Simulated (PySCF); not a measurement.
# A survey of $^{31}$P NMR shifts

Computed data (PySCF): coordinates at the GFN2-xTB level, PBE0/pcSseg-1 with gauge-including orbitals. A single conformation, equivalent nuclei averaged, relativity neglected, no solvent model.

Shieldings were converted by a linear fit to measured shifts: $^{31}$P: δ = 270.09 − 0.828σ (rms 18.1 ppm, 64 shifts vs H3PO4, solution or neat liquid). A few per cent of atoms miss by over 2 rms, more outside the fitted compound classes.

Task: Give the $^{31}$P shifts of `CCc1cpc(C)cp1`, `CCc1pccpc1C`.

Result: 
```json
{"compound": "[CH3:1][CH2:2][c:3]1[cH:4][p:5][c:6]([CH3:7])[cH:8][p:9]1", "environment": "P5: phosphorus bonded to 2 C, in a 6-membered ring", "δ (ppm)": "217.0"}
{"compound": "[CH3:1][CH2:2][c:3]1[cH:4][p:5][c:6]([CH3:7])[cH:8][p:9]1", "environment": "P9: phosphorus bonded to 2 C, in a 6-membered ring", "δ (ppm)": "215.2"}
{"compound": "[CH3:1][CH2:2][c:3]1[p:4][cH:5][cH:6][p:7][c:8]1[CH3:9]", "environment": "P4: phosphorus bonded to 2 C, in a 6-membered ring", "δ (ppm)": "223.1"}
{"compound": "[CH3:1][CH2:2][c:3]1[p:4][cH:5][cH:6][p:7][c:8]1[CH3:9]", "environment": "P7: phosphorus bonded to 2 C, in a 6-membered ring", "δ (ppm)": "222.9"}
```

Task: Order these by $^{31}$P shift, lowest first.
A. Cc1ccpc(C#N)c1
B. FC(F)(F)C[SiH2]P
C. COc1csc(C(F)(F)F)p1

Result: B (-251.0 ppm, phosphorus bonded to Si, 2 H), C (172.3 ppm, phosphorus bonded to 2 C, in a 5-membered ring), A (211.4 ppm, phosphorus bonded to 2 C, in a 6-membered ring).

Run times: 5 timed runs behind this (PBE0/pcSseg-1 NMR shielding; inputs of 13 to 19 atoms) needed 15 to 77 s of wall time each (median 48 s), on one thread of Arm Neoverse V1 or Intel Xeon 6975P-C (where recorded). Some hosts were shared with other jobs, which can slow a run.
